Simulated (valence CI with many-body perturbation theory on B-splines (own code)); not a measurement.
**Ts13+: magnetic and hyperfine properties of the levels**

Calculated by configuration interaction combined with many-body perturbation theory (CI+MBPT): four valence electrons over a frozen Dirac-Fock core [Rn] 5f14, radial functions for each j: 9 s, 9 p, 10 d, 8 f, 5 g, 3 h, 1 i, with the one-electron correlation potential Σ1 (screened to all orders), the two-electron term Σ2, the three-electron term Σ3, Breit, model QED; selected single and double excitations, second order for the rest (own B-spline code, finite nucleus).

No measured spectrum was set against this ion. As an estimate, terms of the open shell hold to 2 to 4 % of their energy, and close levels can change places. Core correlation moves these levels by up to 16000 cm⁻¹, and in measured spectra 5 to 20 % of such shifts remained as error; rates that hang on mixing are uncertain with them. The list stops below the first excitations out of the core. The start configuration was taken from a lighter ion of the sequence.

A/g_I is the dipole constant over the nuclear g factor μ/I (μ in nuclear magnetons, uniformly magnetised nucleus), B/Q the quadrupole constant per barn. Both hold the static response of the core; the bare values leave it out. Large factors of s and p1/2 electrons are usually good to 5 to 10 %; those of open d and f shells near neutrality can be off by tens of per cent, and small factors of p3/2, d and f electrons come from cancelling terms and can be off by a factor of two or in sign, in half-filled shells by more. B is blank for J = 1/2, where it vanishes, and for nearly pure S terms. Energies count from the lowest level. Levels with J = 0 are left out.

Levels are named by their leading jj configuration (3d3/2^4 stands for four electrons in 3d with j = 3/2), which in mixed levels can hold well under half, so a name can repeat and another be missing. Letters in brackets count levels of one name in rising energy.

```
                     Level  E (cm⁻¹)      g  A/g_I (MHz)  A/g_I bare  B/Q (MHz/b)  B/Q bare
       (6d3/2^3 6d5/2) J=1     55543  1.500        -4870       -1280         1480      1110
       (6d3/2^3 6d5/2) J=4     71172  1.074         1280        4730         -521     -1770
       (6d3/2^3 6d5/2) J=2     71947  1.225        -1230        2720         5990      5010
       (6d3/2^3 6d5/2) J=3     76368  1.136        0.978        4060         4770      3540
 (6d3/2^2 6d5/2^2) J=2 [a]    122820  1.264         -928         600         3190      3050
 (6d3/2^2 6d5/2^2) J=4 [a]    126430  1.153          128        3620        -2880     -3320
 (6d3/2^2 6d5/2^2) J=3 [a]    127550  1.176         19.2        2780         1240      1050
     (6d3/2^2 6d5/2^2) J=5    133590  1.087         1400        4250         4350      3350
     (6d3/2^2 6d5/2^2) J=1    136370  1.103         -705        3990         1100       759
     (6d3/2^2 6d5/2^2) J=6    138170  1.079         1330        4550         5590      4200
 (6d3/2^2 6d5/2^2) J=3 [b]    141620  1.078         1260        5140         1040       820
 (6d3/2^2 6d5/2^2) J=2 [b]    142980  1.098         1780        4950         2770      2280
 (6d3/2^2 6d5/2^2) J=4 [b]    143320  1.036         2000        4790        -1050      -576
 (6d3/2^2 6d5/2^2) J=2 [c]    157740  0.982         3110        6720        -1110     -1260
 (6d3/2^2 6d5/2^2) J=4 [c]    163130  1.196         -636        3080         9180      7910
 (6d3/2^2 6d5/2^2) J=2 [d]    175840  1.139          278        4310        -3670     -2870
   (6d3/2 6d5/2^3) J=4 [a]    194050  1.166          485        3010        -6060     -5650
   (6d3/2 6d5/2^3) J=3 [a]    194560  1.197          199        2170         1150      1620
   (6d3/2 6d5/2^3) J=1 [a]    199990  0.971         3920        3810         1660      1000
       (6d3/2 6d5/2^3) J=5    202470  1.145          685        3810        -3510     -3210
       (6d3/2 6d5/2^3) J=6    204270  1.086         1470        4200         7950      7370
   (6d3/2 6d5/2^3) J=2 [a]    209490  1.054         1690        4890         4160      2920
   (6d3/2 6d5/2^3) J=3 [b]    212850  1.091         1390        4260         2110      2760
   (6d3/2 6d5/2^3) J=1 [b]    227360  1.423        -4080         648        -3490     -2660
   (6d3/2 6d5/2^3) J=3 [c]    228370  1.067         1780        4650         6890      5540
   (6d3/2 6d5/2^3) J=4 [b]    230450  1.053         2280        5010         7400      6950
   (6d3/2 6d5/2^3) J=2 [b]    233530  1.130          498        3860        -9380     -7840
          (6d3/2^3 7s) J=1    251400  0.312      -153000     -141000        -3470     -3190
          (6d3/2^3 7s) J=2    258250  1.100       155000      146000        -6850     -6350
             (6d5/2^4) J=4    271980  1.167          676        3190        -6190     -4820
             (6d5/2^4) J=2    281640  1.103         2280        3450         4100      3040
(6d3/2^2 6d5/2 7s) J=3 [a]    308840  1.230        84900       81300        -2860     -3120
(6d3/2^2 6d5/2 7s) J=2 [a]    310900  1.248        31400       32000         1160       675
(6d3/2^2 6d5/2 7s) J=1 [a]    316740  1.813       106000      101000         1770      1230
(6d3/2^2 6d5/2 7s) J=4 [a]    320820  1.149        43000       43000         4470      3040
```

The calculation behind this needed 4.7 min on one thread of Arm Neoverse V2. The host was shared, so the time is rough.
